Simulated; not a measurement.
The numbers below are computed, except where a source is named.
Species: Mc. Configuration: [Rn] 5f14 6d10 7s2 7p3 (a chosen configuration; the ground configuration is not known). Code: a radial shooting solver on a logarithmic mesh with Libxc functionals. Model: scalar-relativistic Kohn-Sham, BLYP, spin-polarised, spherical densities, point nucleus; open shells are filled with parallel spins first (spin-orbit coupling, left out, can overturn this in heavy ions).

Radial electron density D(r) = 4 pi r^2 rho(r):

| r (bohr) | D(r) (e/bohr) | spin D(r) |
|---|---|---|
| 0.002198 | 150.0 | -0.000139 |
| 0.003027 | 173.1 | 0.0000611 |
| 0.004168 | 186.0 | 0.000579 |
| 0.005787 | 182.9 | 0.00177 |
| 0.007969 | 166.1 | 0.00405 |
| 0.01097 | 151.8 | 0.00783 |
| 0.01511 | 165.2 | 0.0125 |
| 0.02098 | 211.9 | 0.0149 |
| 0.02889 | 243.9 | 0.00921 |
| 0.03979 | 217.8 | -0.00204 |
| 0.05523 | 192.7 | 0.00185 |
| 0.07606 | 234.0 | 0.0220 |
| 0.1047 | 223.3 | 0.00876 |
| 0.1454 | 167.3 | 0.00777 |
| 0.2002 | 191.1 | 0.0387 |
| 0.2758 | 133.2 | -0.00179 |
| 0.3828 | 79.08 | 0.0783 |
| 0.5272 | 78.62 | -0.00585 |
| 0.726 | 46.29 | 0.133 |
| 1.008 | 26.21 | 0.118 |
| 1.388 | 14.74 | -0.0425 |
| 1.911 | 6.611 | 0.693 |
| 2.653 | 2.575 | 1.21 |
| 3.654 | 0.9730 | 0.812 |
| 5.032 | 0.2693 | 0.262 |
| 6.985 | 0.03640 | 0.0363 |
| 9.619 | 0.002041 | 0.00204 |

D(r) has 5 maxima, at r = 0.00463, 0.0294, 0.0871, 0.203, 0.468 bohr, and minima at 0.0115, 0.0526, 0.148, 0.386 bohr, inside which lie 1.77, 10.41, 30.19, 62.91 electrons.

Timing: the run behind this needed 0.43 s of wall time on one thread of Arm Neoverse V2. The host was shared with other jobs.
